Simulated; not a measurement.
`N[SiH2]C=O` + `[SiH3][SiH3]` → `O=C[SiH2][SiH2][SiH3]` + NH₃  (formal exchange of groups at the Si–N bond)

Gas-phase electronic energies from the program, PBE0-D4/def2-TZVP geometries. CCSD(T)/CBS is the MP2 limit (def2-TZVPP, def2-QZVPP) plus CCSD(T) − MP2 in def2-TZVPP, frozen cores. This one scheme is used for every species. DFT in def2-TZVPP. B3LYP here is the variant with VWN-RPA as its local correlation; programs differ in this. One conformer a species, not always the lowest.

| level | ΔE (kJ/mol) |
| --- | --- |
| r2SCAN | 35.9 |
| B3LYP | 46.6 |

Problem. What does CCSD(T)/CBS give? (Estimate.)

Solution. The calculation gave: +37.1 kJ/mol. The listed levels differ from it by -1.2, 9.5 kJ/mol.

Largest T1 diagnostic among the species: 0.016.

From PBE to PBE0 (25 % exact exchange), in def2-TZVPP and without D4, ΔE moves by +6.1 kJ/mol. In def2-TZVPP, CCSD(T) changes the Hartree–Fock value by −27.2 kJ/mol (the triples alone add −4.7 kJ/mol) and MP2 changes it by −21.7 kJ/mol. The D4 term adds −9.2 kJ/mol with B3LYP and −5.6 kJ/mol with PBE0; it sums over pairs of atoms, weighted by their polarisabilities, and B3LYP, whose exchange is more repulsive, gets the larger term.

CCSD(T)/CBS has its own doubt, a few kJ/mol and more with outer-core shells, so smaller differences from it don't rank the levels.

Wall times of runs on species here (4 to 13 atoms): PBE0-D4/def2-TZVPP single point (4 runs), 0.46 to 5.5 s each; CCSD(T)/def2-TZVPP single point (4 runs), 1.6 s to 5.5 min each. They ran on 2 to 4 threads of AMD EPYC 7R13 or Arm Neoverse V1 (where recorded). Some hosts were shared with other jobs. The program was a development build.
